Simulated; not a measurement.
Born–Oppenheimer molecular dynamics of CH$_{5}$NO$_{2}$Si$_{2}$ (11 atoms, charge 0, multiplicity 1). It starts from a relaxed structure.

The calculation used an electronic-structure code, RKS PBE-D4/STO-3G.

```json
{
 "ensemble": "NVE (velocity Verlet)",
 "time step": "1 fs",
 "steps asked": "255",
 "starting velocities drawn for": "300 K",
 "seed": "498613"
}
```

Frames 5 fs apart, positions in Å, forces in eV/Å.

Velocities at 90 fs (Å/ps):

```
N -2.11 3.14 -1.39
C 2.72 -1.85 -3.09
O 0.85 0.68 0.81
Si -0.38 -2.90 -1.93
O -0.52 2.28 2.96
Si -0.21 -1.04 2.19
H -16.28 4.96 -4.36
H -9.99 5.33 10.12
H 9.62 11.80 -4.94
H 30.92 19.52 -1.43
H -6.22 -0.58 -10.34
```

```xyz
11
Properties=species:S:1:pos:R:3:forces:R:3 time_fs=90 energy_less_start_eV=0.167 T=158
N 1.038 -1.784 1.345 0.60 -0.61 0.63
C 0.395 -0.969 0.543 0.07 -0.59 0.39
O -0.955 -0.559 0.750 -0.68 -0.10 0.47
Si -1.029 0.697 -0.485 -0.78 1.13 -0.49
O -1.233 2.217 0.315 -0.09 -0.22 -0.25
Si 0.964 -0.110 -1.012 0.38 0.30 0.00
H 0.350 -2.012 2.158 -0.04 -0.01 -0.13
H -2.155 0.567 -1.404 -0.17 0.05 0.12
H -0.467 2.179 1.007 0.04 0.14 0.11
H 2.158 0.656 -0.782 0.48 0.30 -0.16
H 1.065 -1.007 -2.116 0.18 -0.40 -0.70
11
Properties=species:S:1:pos:R:3:forces:R:3 time_fs=95 energy_less_start_eV=0.237 T=101
N 1.032 -1.776 1.347 0.76 -1.15 1.03
C 0.406 -0.981 0.530 -0.75 0.15 0.20
O -0.955 -0.557 0.757 -0.13 -0.27 0.11
Si -1.034 0.688 -0.496 -0.87 1.82 0.22
O -1.235 2.225 0.327 0.08 -0.59 -0.42
Si 0.969 -0.112 -1.004 2.11 0.56 -1.61
H 0.288 -1.986 2.110 0.10 -0.15 0.18
H -2.221 0.596 -1.345 0.00 -0.04 0.03
H -0.427 2.247 0.980 -0.10 -0.06 -0.12
H 2.248 0.713 -0.824 -1.27 -0.80 -0.28
H 1.052 -1.016 -2.194 0.08 0.53 0.66
11
Properties=species:S:1:pos:R:3:forces:R:3 time_fs=100 energy_less_start_eV=0.210 T=124
N 1.039 -1.787 1.365 -0.02 -0.55 0.32
C 0.403 -0.992 0.523 -0.35 -0.13 0.87
O -0.957 -0.559 0.766 0.21 -0.21 -0.31
Si -1.047 0.695 -0.505 -0.46 1.50 0.64
O -1.237 2.225 0.334 -0.11 -0.53 -0.56
Si 0.988 -0.111 -1.007 -1.46 -0.46 -0.81
H 0.252 -1.991 2.096 0.30 -0.11 0.17
H -2.288 0.616 -1.277 0.12 -0.09 -0.06
H -0.399 2.304 0.935 0.06 -0.17 -0.06
H 2.144 0.649 -0.920 1.64 1.16 0.24
H 1.060 -0.943 -2.174 0.07 -0.40 -0.43
11
Properties=species:S:1:pos:R:3:forces:R:3 time_fs=105 energy_less_start_eV=0.132 T=189
N 1.045 -1.806 1.388 -0.32 0.11 -0.56
C 0.395 -1.006 0.533 0.35 -0.43 1.17
O -0.956 -0.564 0.769 0.18 0.04 -0.55
Si -1.063 0.714 -0.508 0.14 0.46 0.65
O -1.240 2.218 0.332 -0.06 -0.10 -0.28
Si 1.000 -0.110 -1.017 0.58 0.87 -0.61
H 0.276 -2.024 2.127 0.11 -0.03 0.15
H -2.332 0.616 -1.225 0.05 -0.08 -0.17
H -0.364 2.323 0.872 0.00 -0.10 -0.04
H 2.253 0.741 -0.974 -1.00 -0.63 0.18
H 1.084 -0.935 -2.218 -0.01 -0.12 0.06
11
Properties=species:S:1:pos:R:3:forces:R:3 time_fs=110 energy_less_start_eV=0.125 T=194
N 1.047 -1.826 1.403 -0.05 -0.07 -0.26
C 0.392 -1.026 0.564 0.34 0.36 0.06
O -0.952 -0.568 0.766 0.00 0.20 -0.42
Si -1.078 0.737 -0.507 0.62 -1.06 0.15
O -1.245 2.209 0.327 0.05 0.57 0.15
Si 1.015 -0.105 -1.032 -0.73 -0.33 -0.31
H 0.329 -2.063 2.189 0.03 0.10 -0.13
H -2.358 0.598 -1.208 0.16 -0.01 -0.09
H -0.331 2.320 0.799 -0.12 0.07 0.05
H 2.217 0.747 -0.984 -0.26 -0.17 0.17
H 1.106 -0.957 -2.253 -0.04 0.35 0.63
11
Properties=species:S:1:pos:R:3:forces:R:3 time_fs=115 energy_less_start_eV=0.244 T=94
N 1.049 -1.846 1.413 0.35 -0.15 -0.12
C 0.395 -1.039 0.596 0.15 1.07 -1.11
O -0.949 -0.569 0.756 -0.14 0.17 -0.05
Si -1.088 0.750 -0.504 1.19 -1.97 -0.18
O -1.248 2.209 0.323 -0.11 0.93 0.27
Si 1.021 -0.101 -1.049 -2.34 -0.35 1.86
H 0.381 -2.085 2.232 -0.23 0.04 -0.05
H -2.353 0.577 -1.215 0.04 0.05 -0.07
H -0.316 2.333 0.741 0.02 0.17 0.21
H 2.157 0.741 -0.951 0.94 0.64 0.12
H 1.122 -0.933 -2.194 0.12 -0.60 -0.87
11
Properties=species:S:1:pos:R:3:forces:R:3 time_fs=120 energy_less_start_eV=0.278 T=65
N 1.055 -1.868 1.421 -0.16 0.43 -0.38
C 0.403 -1.033 0.608 0.41 0.51 -0.91
O -0.948 -0.568 0.745 -0.13 0.04 0.26
Si -1.088 0.748 -0.503 1.20 -1.49 -0.13
O -1.253 2.222 0.323 0.06 0.68 0.16
Si 1.012 -0.101 -1.052 0.24 0.13 0.77
H 0.388 -2.092 2.253 -0.14 0.08 -0.27
H -2.338 0.568 -1.237 -0.01 0.07 0.00
H -0.311 2.380 0.723 -0.19 0.01 0.06
H 2.237 0.824 -0.900 -1.24 -1.01 -0.22
H 1.158 -0.988 -2.253 -0.04 0.56 0.66
11
Properties=species:S:1:pos:R:3:forces:R:3 time_fs=125 energy_less_start_eV=0.180 T=147
N 1.059 -1.882 1.421 -0.55 1.09 -0.97
C 0.418 -1.017 0.602 0.43 -0.22 -0.34
O -0.948 -0.566 0.738 0.11 -0.20 0.50
Si -1.078 0.734 -0.502 0.82 -0.24 0.15
O -1.258 2.244 0.324 -0.26 -0.13 -0.42
Si 1.001 -0.101 -1.048 -1.71 -1.03 0.97
H 0.355 -2.087 2.225 -0.16 -0.01 -0.10
H -2.322 0.573 -1.259 0.07 0.03 0.07
H -0.330 2.435 0.727 0.15 -0.10 0.11
H 2.118 0.741 -0.886 1.13 0.84 0.11
H 1.190 -0.955 -2.213 -0.03 -0.04 -0.07
11
Properties=species:S:1:pos:R:3:forces:R:3 time_fs=130 energy_less_start_eV=0.126 T=193
N 1.054 -1.879 1.406 -0.61 0.79 -0.57
C 0.440 -1.004 0.589 -0.32 -0.30 -0.12
O -0.946 -0.568 0.739 0.46 -0.37 0.50
Si -1.061 0.718 -0.500 0.22 0.92 0.52
O -1.266 2.264 0.320 0.17 -0.69 -0.58
Si 0.979 -0.106 -1.035 0.62 0.61 0.92
H 0.293 -2.080 2.167 0.14 -0.04 -0.09
H -2.294 0.584 -1.268 -0.04 -0.05 -0.02
H -0.338 2.462 0.747 -0.15 -0.23 -0.07
H 2.159 0.776 -0.862 -0.43 -0.26 -0.08
H 1.215 -0.930 -2.190 -0.06 -0.38 -0.41
11
Properties=species:S:1:pos:R:3:forces:R:3 time_fs=135 energy_less_start_eV=0.171 T=156
N 1.040 -1.863 1.381 0.17 -0.17 0.04
C 0.456 -0.996 0.573 -1.17 0.11 -0.14
O -0.938 -0.574 0.746 0.47 -0.23 0.30
Si -1.042 0.709 -0.494 -0.72 1.38 0.57
O -1.272 2.275 0.307 0.09 -1.05 -0.76
Si 0.961 -0.109 -1.016 1.96 0.19 -1.08
H 0.253 -2.084 2.097 0.08 -0.09 0.20
H -2.271 0.584 -1.278 0.05 -0.09 0.01
H -0.359 2.442 0.762 0.10 -0.06 0.11
H 2.152 0.789 -0.849 -0.71 -0.49 -0.11
H 1.219 -0.968 -2.228 -0.33 0.51 0.86
11
Properties=species:S:1:pos:R:3:forces:R:3 time_fs=140 energy_less_start_eV=0.211 T=124
N 1.028 -1.849 1.357 0.57 -0.84 0.47
C 0.450 -0.988 0.555 -1.08 -0.07 0.29
O -0.923 -0.584 0.758 -0.15 0.23 0.07
Si -1.030 0.711 -0.483 -1.04 0.93 0.35
O -1.275 2.270 0.284 0.42 -0.73 -0.34
Si 0.957 -0.110 -1.003 -0.20 0.13 -0.11
H 0.237 -2.105 2.065 0.19 0.07 0.07
H -2.239 0.564 -1.288 -0.01 -0.06 -0.01
H -0.377 2.406 0.792 -0.20 0.03 -0.01
H 2.052 0.741 -0.851 1.42 1.04 0.15
H 1.160 -0.933 -2.134 0.07 -0.72 -0.95
11
Properties=species:S:1:pos:R:3:forces:R:3 time_fs=145 energy_less_start_eV=0.200 T=132
N 1.025 -1.849 1.339 0.61 -0.55 0.04
C 0.424 -0.982 0.544 0.28 -0.97 0.97
O -0.912 -0.590 0.772 -1.17 0.79 -0.02
Si -1.026 0.721 -0.469 -0.94 -0.03 -0.14
O -1.274 2.255 0.255 0.02 0.03 0.04
Si 0.956 -0.109 -0.995 2.30 1.09 -1.35
H 0.257 -2.113 2.059 0.00 0.06 0.16
H -2.209 0.530 -1.300 -0.09 0.04 0.01
H -0.424 2.378 0.830 0.01 0.10 0.08
H 2.152 0.830 -0.837 -1.01 -1.00 -0.23
H 1.100 -1.002 -2.172 -0.01 0.43 0.44
```

Of the whole run (255 fs, mean temperature of the second half 156 K): The conserved energy stayed within 0.62 meV per atom of its start (net change 0.24 meV per atom), so the integration is sound. Over the second half the temperature averaged 0.52 of the 300 K drawn at the start: a run that starts near a minimum puts about half its kinetic energy into the potential. A run of 0.26 ps of so small a system gives no equilibrium averages. Limits of this set-up: minimal basis.

The run took 12 min on 1 thread of Arm Neoverse V1, with other jobs on the host, peak memory 0.1 GiB.
